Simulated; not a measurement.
Coulomb parameter of the 5f shell of neutral berkelium in the model configuration [Rn] 5f7 7s2 7p2, as a second difference U = [E(n + 0.5) + E(n - 0.5) - 2 E(n)] / (0.5)^2 with all orbitals relaxed. "Bare": the charge of the atom changes with n. "Screened": the 7p shell takes up the change at fixed total charge, which measures U(5f,5f) + U(7p,7p) - 2 U(5f,7p). Calculated with a radial shooting solver on a logarithmic mesh with Libxc functionals: scalar-relativistic Kohn-Sham, r2SCAN, spin-unpolarised, spherical densities, finite nucleus; meta-GGA in the generalised Kohn-Sham scheme; Fermi nuclear charge, rms radius 5.82 fm (estimated from 0.836 A^(1/3) + 0.57 fm).

| case | configuration | E - E(n) (eV) |
|---|---|---|
| start | [Rn] 5f7 7s2 7p2 | 0.000 |
| bare +0.5 | [Rn] 5f7.5 7s2 7p2 | -7.283 |
| bare -0.5 | [Rn] 5f6.5 7s2 7p2 | 10.346 |
| screened +0.5 | [Rn] 5f7.5 7s2 7p1.5 | -6.534 |
| screened -0.5 | [Rn] 5f6.5 7s2 7p2.5 | 8.133 |

U(bare) = 12.253 eV, U(screened by 7p) = 6.398 eV, against the Slater integral F0(5f,5f) = 22.004 eV with frozen orbitals. The step up makes a negative ion, whose loosely bound charge lowers the bare value.

Timing: 5 timed runs behind this took 0.16 to 0.17 s of wall time each (median 0.17 s), on one thread (processor not recorded).
